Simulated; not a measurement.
Task: All-electron atom: the uranium ion U4+ in [Rn] 5f2. All-electron calculation, scalar-relativistic Kohn-Sham, r2SCAN, spin-polarised, spherical densities, finite nucleus; open shells are filled with parallel spins first (spin-orbit coupling, left out, can overturn this in heavy ions); meta-GGA in the generalised Kohn-Sham scheme; Fermi nuclear charge, rms radius 5.8571 fm. Program: a radial shooting solver on a logarithmic mesh with Libxc functionals. Some entries of the table are withheld. Estimate them.

orbital,occ.,eigenvalue (hartree),<1/r> (bohr^-1)
1s down,1,-4266.205,122.6
1s up,1,-4266.205,122.6
2s down,1,-800.2231,28.91
2s up,1,-800.2229,28.91
2p down,3,-665.4094,24.15
2p up,3,-665.4093,24.15
3s up,1,-203.6761,10.67
3s down,1,-203.6657,10.67
3p up,3,-166.1093,9.328
3p down,3,-166.0985,9.328
3d up,5,-133.3347,8.645
3d down,5,-133.3266,8.645
4s up,1,-53.28627,4.649
4s down,1,-53.28113,4.649
4p up,3,-40.96686,4.098
4p down,3,-40.96335,4.097
4d up,5,-28.47193,3.699
4d down,5,-28.46771,3.698
4f up,7,-15.25278,3.352
4f down,7,-15.24395,3.352
5s up,1,-12.99015,2.084
5s down,1,-12.95909,2.089
5p up,3,-9.19449,1.804
5p down,3,-9.14996,1.808
5d up,5,-5.13503,(1)
5d down,5,-5.07680,(2)
6s up,1,(3),(4)
6s down,1,(5),(6)
6p up,3,-2.17713,0.7508
6p down,3,-2.13772,0.7437
5f up,2,-1.47080,0.9904
5f down,0,-1.40711,0.9867

Result: 
(1) 5d up <1/r> (bohr^-1): 1.501
(2) 5d down <1/r> (bohr^-1): 1.505
(3) 6s up eigenvalue (hartree): -3.15335
(4) 6s up <1/r> (bohr^-1): 0.9116
(5) 6s down eigenvalue (hartree): -3.09988
(6) 6s down <1/r> (bohr^-1): 0.9046

Time and hardware: the run behind this took 0.21 s on one thread (processor not recorded).
